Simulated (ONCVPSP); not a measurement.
Building the ONCV potential for iron (PBE, fully relativistic).

```
Element                 : Fe
Generator               : ONCVPSP 4.0.1
Type                    : optimised norm-conserving Vanderbilt (ONCV)
Functional              : PBE
Relativity              : fully relativistic
Frozen core             : [Ar]
Valence charge          : 8
Reference configuration : 3d6 4s2
Partial waves           : 4s: rc 2.10 bohr, ncon 4, nbas 7, qcut 3.5 1/bohr, 2 projectors, debl 2.3 Ha; p scattering state at 0.05 Ha: rc 1.70 bohr, ncon 4, nbas 7, qcut 5.5 1/bohr, 2 projectors, debl 1.6 Ha; 3d: rc 1.65 bohr, ncon 4, nbas 9, qcut 11.2 1/bohr, 3 projectors, debl 1.2 Ha
Local potential         : polynomial inside 1.10 bohr (lpopt 4, dvloc0 4 Ha)
Core correction         : Teter function fitted to the true core (icmod 2), fcfact 0.3
```

Open shells are filled in proportion to 2j + 1.

All-electron outer shells of the reference configuration (PBE, scalar-relativistic, ld1.x):

| shell | level (eV) | outermost node (bohr) | outermost maximum (bohr) |
| --- | --- | --- | --- |
| 3p | -60.04 | 0.30 | 0.72 |
| 3d | -7.50 | – | 0.71 |
| 4s | -5.29 | 1.00 | 2.41 |

Question: Is a potential produced?

Answer: No. ONCVPSP 4.0.1 stopped with "optimize: ERROR ps0norm > uunorm, code will stop": the continuity conditions at rc already need more norm inside rc than the all-electron wave has, so norm conservation cannot be met. It happened in the p channel.

Timing: the ONCVPSP run behind this lasted 0.76 s of wall time on one thread (processor not recorded).
